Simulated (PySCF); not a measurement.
These are PySCF with PBE-D3(BJ)/def2-TZVP // PBE0-D3(BJ)/def2-TZVP values and carry that method's errors. Gas-phase values, no solvent. 

Reference species (SMILES): `C=C[C][SiH3]` (neutral, multiplicity 3).

```
Item                              Value
-----------------------------  --------
highest occupied spin orbital  -5.05 eV
dipole moment                    0.83 D
```

After one change: the highest occupied spin orbital falls to -5.90 eV; the dipole moment falls by 0.83 D.

Q: Which change was made? The new species is one of these.
(A) `[CH][SiH3]`
(B) `[SiH3][C][SiH3]`
(C) `O=C[C][SiH3]`
(D) `[C-]#[N+][C][SiH3]`

A: B, `[SiH3][C][SiH3]`
